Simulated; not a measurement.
# Molecular dynamics of CH₃B₂FO

Input:

```yaml
crystal:
  periodic: [false, false, false]
  atoms:
    - { symbol: B, position_ang: [-0.781, 0.388839, 1.43895] }
    - { symbol: B, position_ang: [0.042475, 0.239606, 0.02889] }
    - { symbol: O, position_ang: [0.94555, 0.881515, -0.822971] }
    - { symbol: C, position_ang: [0.519748, -0.473913, -1.250585] }
    - { symbol: F, position_ang: [1.535106, -1.42731, -1.166604] }
    - { symbol: H, position_ang: [-1.876476, 0.871643, 1.472462] }
    - { symbol: H, position_ang: [-0.336992, -0.034306, 2.46683] }
    - { symbol: H, position_ang: [0.043689, -0.503175, -2.222872] }
basis:
  gaussian: { orbitals: "6-31G" }
hamiltonian:
  xc: pbe0
md:
  timestep: 4.0
  n_steps: 40
  ensemble: nvt_langevin
  temperature: 200.0
  initial_velocities: maxwell_boltzmann
  seed: 77051
  friction: 0.01
scf:
  lower_state_search: "off"
```

Command:

```bash
$ dft run input.yaml --threads 1 --pin off --max-ram 2048MiB --backend cpu --events-out ev --progress --plain --runs-dir out
```

It starts from a relaxed structure.

Output, in part (step lines, the closing report, with atoms numbered from 0):

```
md step     0: t =     0.00 fs  T =   175.0 K  F+E_penalty+E_count = -7190.51076622 eV  E_kin = 0.180964 eV  (13 SCF iters)
md step     1: t =     4.00 fs  T =   209.5 K  F+E_penalty+E_count = -7190.35492742 eV  E_kin = 0.216645 eV  (21 SCF iters)
md step     2: t =     8.00 fs  T =   131.7 K  F+E_penalty+E_count = -7189.77877074 eV  E_kin = 0.136177 eV  (20 SCF iters)
md step     3: t =    12.00 fs  T =  2845.5 K  F+E_penalty+E_count = -7189.10570188 eV  E_kin = 2.942508 eV  (27 SCF iters)
md step     4: t =    16.00 fs  T = 12062.9 K  F+E_penalty+E_count = -7183.72199814 eV  E_kin = 12.474025 eV  (27 SCF iters)
md step     5: t =    20.00 fs  T = 10283.2 K  F+E_penalty+E_count = -7180.56339993 eV  E_kin = 10.633685 eV  (30 SCF iters)
md step     6: t =    24.00 fs  T =  8259.6 K  F+E_penalty+E_count = -7179.39539407 eV  E_kin = 8.541048 eV  (37 SCF iters)
md step     7: t =    28.00 fs  T =  7928.0 K  F+E_penalty+E_count = -7179.94412889 eV  E_kin = 8.198149 eV  (38 SCF iters)
md step     8: t =    32.00 fs  T =  9360.3 K  F+E_penalty+E_count = -7182.22122854 eV  E_kin = 9.679327 eV  (29 SCF iters)
md step     9: t =    36.00 fs  T = 1432043.7 K  F+E_penalty+E_count = -7134.61763967 eV  E_kin = 1480.847714 eV  (31 SCF iters)
md step    10: t =    40.00 fs  T = 5508814.1 K  F+E_penalty+E_count = -7168.48455611 eV  E_kin = 5696.554418 eV  (155 SCF iters)
md step    11: t =    44.00 fs  T = 5086072.7 K  F+E_penalty+E_count = -7168.79913263 eV  E_kin = 5259.406039 eV  (139 SCF iters)
md step    12: t =    48.00 fs  T = 4698239.7 K  F+E_penalty+E_count = -7171.96170418 eV  E_kin = 4858.355663 eV  (149 SCF iters)
md step    13: t =    52.00 fs  T = 8583754.0 K  F+E_penalty+E_count = -7095.65897285 eV  E_kin = 8876.288229 eV  (164 SCF iters)
md step    14: t =    56.00 fs  T = 19745115.2 K  F+E_penalty+E_count = -7163.03636627 eV  E_kin = 20418.028605 eV  (253 SCF iters)
md step    15: t =    60.00 fs  T = 18233450.3 K  F+E_penalty+E_count = -7162.99094849 eV  E_kin = 18854.846153 eV  (166 SCF iters)
md step    16: t =    64.00 fs  T = 16831852.2 K  F+E_penalty+E_count = -7162.67657433 eV  E_kin = 17405.481597 eV  (170 SCF iters)
md step    17: t =    68.00 fs  T = 15541741.4 K  F+E_penalty+E_count = -7162.71299199 eV  E_kin = 16071.403786 eV  (122 SCF iters)
md step    18: t =    72.00 fs  T = 14344326.8 K  F+E_penalty+E_count = -7162.46259081 eV  E_kin = 14833.181298 eV  (110 SCF iters)
md step    19: t =    76.00 fs  T = 13244016.1 K  F+E_penalty+E_count = -7162.70028388 eV  E_kin = 13695.372068 eV  (231 SCF iters)
md step    20: t =    80.00 fs  T = 12232064.8 K  F+E_penalty+E_count = -7162.47908451 eV  E_kin = 12648.933450 eV  (112 SCF iters)
md step    21: t =    84.00 fs  T = 11289276.8 K  F+E_penalty+E_count = -7162.78339725 eV  E_kin = 11674.015267 eV  (114 SCF iters)
md step    22: t =    88.00 fs  T = 10420521.0 K  F+E_penalty+E_count = -7162.57860863 eV  E_kin = 10775.652244 eV  (108 SCF iters)
md step    23: t =    92.00 fs  T = 9619670.8 K  F+E_penalty+E_count = -7162.70667195 eV  E_kin = 9947.509150 eV  (156 SCF iters)
md step    24: t =    96.00 fs  T = 8881581.9 K  F+E_penalty+E_count = -7162.52478921 eV  E_kin = 9184.266107 eV  (125 SCF iters)
md step    25: t =   100.00 fs  T = 8190184.2 K  F+E_penalty+E_count = -7162.63631702 eV  E_kin = 8469.305608 eV  (98 SCF iters)
md step    26: t =   104.00 fs  T = 7565054.8 K  F+E_penalty+E_count = -7162.55518934 eV  E_kin = 7822.871806 eV  (86 SCF iters)
md step    27: t =   108.00 fs  T = 6978579.7 K  F+E_penalty+E_count = -7162.56092973 eV  E_kin = 7216.409678 eV  (66 SCF iters)
md step    28: t =   112.00 fs  T = 6438834.4 K  F+E_penalty+E_count = -7162.70220913 eV  E_kin = 6658.269825 eV  (88 SCF iters)
md step    29: t =   116.00 fs  T = 5936438.6 K  F+E_penalty+E_count = -7162.60547705 eV  E_kin = 6138.752404 eV  (57 SCF iters)
md step    30: t =   120.00 fs  T = 5476577.7 K  F+E_penalty+E_count = -7162.71287415 eV  E_kin = 5663.219407 eV  (62 SCF iters)
md step    31: t =   124.00 fs  T = 5061104.1 K  F+E_penalty+E_count = -7162.54204863 eV  E_kin = 5233.586454 eV  (80 SCF iters)
md step    32: t =   128.00 fs  T = 4677330.0 K  F+E_penalty+E_count = -7162.66738195 eV  E_kin = 4836.733402 eV  (57 SCF iters)
md step    33: t =   132.00 fs  T = 4315024.5 K  F+E_penalty+E_count = -7162.47782985 eV  E_kin = 4462.080458 eV  (55 SCF iters)
md step    34: t =   136.00 fs  T = 3989810.1 K  F+E_penalty+E_count = -7162.64799956 eV  E_kin = 4125.782820 eV  (55 SCF iters)
md step    35: t =   140.00 fs  T = 3684446.6 K  F+E_penalty+E_count = -7162.55559432 eV  E_kin = 3810.012476 eV  (45 SCF iters)
md step    36: t =   144.00 fs  T = 3402523.2 K  F+E_penalty+E_count = -7162.69191577 eV  E_kin = 3518.481212 eV  (57 SCF iters)
md step    37: t =   148.00 fs  T = 3136970.0 K  F+E_penalty+E_count = -7162.66065559 eV  E_kin = 3243.877902 eV  (74 SCF iters)
md step    38: t =   152.00 fs  T = 2896368.2 K  F+E_penalty+E_count = -7162.69016354 eV  E_kin = 2995.076380 eV  (58 SCF iters)
md step    39: t =   156.00 fs  T = 2676068.2 K  F+E_penalty+E_count = -7162.57492431 eV  E_kin = 2767.268532 eV  (55 SCF iters)
md step    40: t =   160.00 fs  T = 2472691.2 K  F+E_penalty+E_count = -7162.57847511 eV  E_kin = 2556.960514 eV  (59 SCF iters)
Total energy: -7162.57853982 eV, -263.2199063685 hartree
Atom 0 at   -54.906708    16.345869   -39.207424 Å, force     0.000438    -0.000206     0.000139 eV/Å
Atom 1 at   -45.067007   -55.804624   -79.958012 Å, force     0.000049     0.000118     0.000113 eV/Å
Atom 2 at     1.444043     0.585391    -0.786891 Å, force    -1.075818    -3.100788     0.093663 eV/Å
Atom 3 at     0.752642    -0.431184    -0.637525 Å, force     0.301143     3.056284     0.172575 eV/Å
Atom 4 at     1.040181    -1.771362    -0.860864 Å, force     0.774030     0.044521    -0.267154 eV/Å
Atom 5 at   508.305823   590.786831   861.944456 Å, force    -0.000000    -0.000002    -0.000001 eV/Å
Atom 6 at   563.570322  -162.090154   448.877251 Å, force    -0.000001     0.000002     0.000000 eV/Å
Atom 7 at   -18.057755     0.203762   -29.206052 Å, force     0.000159     0.000071     0.000665 eV/Å
Dipole moment:  -139.022490   -56.186716  -168.072797 e Å
```

The run went to its last step. The temperature shot up to 2e+07 K, far beyond the bath's, so the integration failed: the time step of 4 fs is too long for the fastest motions that this run met, and the later frames carry no physical meaning.

Parted: B1–B2 1.64 → 83.45 Å, B1–H6 1.20 → 1208.00 Å, B1–H7 1.20 → 807.82 Å, B2–O3 1.40 → 107.76 Å, B2–C4 1.54 → 107.04 Å, C4–H8 1.08 → 34.21 Å. It ends as B + B + CFO + H + H + H. Pairs count as bonded within 1.25 times the sum of covalent radii (0.12 Å more for H–H).

Last frame:

```xyz
8
Properties=species:S:1:pos:R:3
B -54.907 16.346 -39.207
B -45.067 -55.805 -79.958
O 1.444 0.585 -0.787
C 0.753 -0.431 -0.637
F 1.040 -1.771 -0.861
H 508.306 590.787 861.944
H 563.570 -162.090 448.877
H -18.058 0.204 -29.206
```

Run time: 89 s on 1 thread of Arm Neoverse V1, on a shared host, peak memory 0.12 GiB.
